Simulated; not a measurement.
C₂H₆BeSe⁺, that is BeMe(SeMe) with one electron fewer, relaxed as a doublet with UKS r2SCAN-D4/def2-SVP, starting from the r2SCAN-D4/def2-SVP geometry of the neutral singlet. Force threshold 0.02 eV/Å.

Start:

```xyz
10

Be    0.6020    0.3515    0.6492
C    -0.1548    1.4493    1.6638
H    -0.8994    0.9769    2.3298
H    -0.6831    2.2471    1.1104
H     0.5700    1.9618    2.3236
Se    1.5335   -0.9776   -0.5866
C    -0.0385   -1.4282   -1.7073
H    -0.8026   -1.9471   -1.1153
H     0.3318   -2.1030   -2.4896
H    -0.4590   -0.5308   -2.1779
```

```json
{"step": "1", "energy (eV)": "-67903.2238", "largest force component (eV/Å)": "2.385", "SCF passes": "40"}
{"step": "2", "energy (eV)": "-67903.3630", "largest force component (eV/Å)": "0.721", "SCF passes": "37"}
{"step": "3", "energy (eV)": "-67903.3833", "largest force component (eV/Å)": "0.077", "SCF passes": "33"}
{"step": "4", "energy (eV)": "-67903.3841", "largest force component (eV/Å)": "0.034", "SCF passes": "37"}
{"step": "5", "energy (eV)": "-67903.3842", "largest force component (eV/Å)": "0.006", "SCF passes": "28"}
```

Force components are those of the run's own axes.

End:

```csv
atom,x (Å),y (Å),z (Å)
Be1,0.586,0.407,0.701
C2,-0.160,1.477,1.695
H3,-0.905,0.997,2.358
H4,-0.697,2.272,1.145
H5,0.563,1.988,2.358
Se6,1.529,-1.035,-0.665
C7,-0.019,-1.468,-1.756
H8,-0.783,-1.933,-1.110
H9,0.315,-2.163,-2.536
H10,-0.429,-0.542,-2.190
```

By distances, no bond broke or formed. The bond that changes most is Be1–Se6, from 2.04 to 2.20 Å (atoms count from 1).

No frequencies were taken in this run, so the end may be a saddle point.

Hardware: 4 threads of AMD EPYC 7R43 on a shared host. Wall time 21 s.
